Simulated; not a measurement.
Reaction (ligand exchange at a Zn–Se bond): `[OH][Zn][SeH]` + CH₃SH → `C[S][Zn][OH]` + H₂Se

Calculated with an electronic-structure code (gas phase, PBE0-D4/def2-TZVP geometries, no zero-point term in ΔE). CCSD(T)/CBS adds triple-zeta CCSD(T) − MP2 to the extrapolated MP2 energy (def2 sets, frozen cores). This one scheme is used for every species. For Se outer-core shells are correlated without core-valence functions, which leaves a few kJ/mol of doubt a bond. Scalar relativity is left out up to krypton. Each species was taken in one conformer, which may not be the lowest.

`[OH][Zn][SeH]`:

```xyz
5

O     1.148    1.274   -0.867
Zn    0.303    0.061    0.116
Se   -0.758   -1.405    1.490
H     1.376    1.002   -1.758
H    -2.068   -0.932    1.019
```

CH₃SH:

```xyz
6

C     0.152    0.466   -0.036
S    -0.311   -1.161   -0.670
H    -0.681    0.948    0.475
H     0.419    1.066   -0.906
H     1.017    0.407    0.623
H    -0.594   -1.725    0.514
```

`C[S][Zn][OH]`:

Cartesian coordinates in Å:
```
C -0.016 -0.528 1.564
S 0.052 1.170 0.902
Zn 0.155 0.834 -1.216
O 0.356 0.571 -2.960
H -0.063 -0.429 2.648
H -0.906 -1.059 1.227
H 0.876 -1.098 1.307
H -0.454 0.540 -3.472
```

H₂Se:

Z-matrix (Å, degrees):
```
Se
H 1 1.467
H 1 1.467 2 91.2
```

```
        species  CCSD(T)/def2-TZVPP energy (Eh)
`[OH][Zn][SeH]`                     -4254.78400
          CH₃SH                      -438.16519
 `C[S][Zn][OH]`                     -2291.62318
           H₂Se                     -2401.31476
```

Task: Work out ΔE.

Result: ΔE = (-2291.62318) + (-2401.31476) − (-4254.78400) − (-438.16519) = 0.01125 Eh = +0.31 eV. CCSD(T)/CBS gives +0.33 eV.

Largest T1 diagnostic among the species: 0.015.

From PBE to PBE0 (25 % exact exchange), in def2-TZVPP and without D4, ΔE moves by +0.04 eV. In def2-TZVPP, CCSD(T) changes the Hartree–Fock value by −0.11 eV (the triples alone add −0.02 eV) and MP2 changes it by −0.12 eV.

Wall-clock times of runs on species here (3 to 8 atoms): PBE0-D4/def2-TZVPP single point (4 runs), 0.35 to 3.6 s each; CCSD(T)/def2-TZVPP single point (2 runs), 1.4 s each; PBE0-D4/def2-TZVP vibrational analysis (3 runs), 4.5 to 88 s each; PBE0-D4/def2-TZVP relaxation (4 runs), 2.7 to 52 s each. They ran on 2 to 4 threads of various AMD EPYC, Arm Neoverse and Intel Xeon processors. The hosts were shared, so the times are rough. The program was a development build.
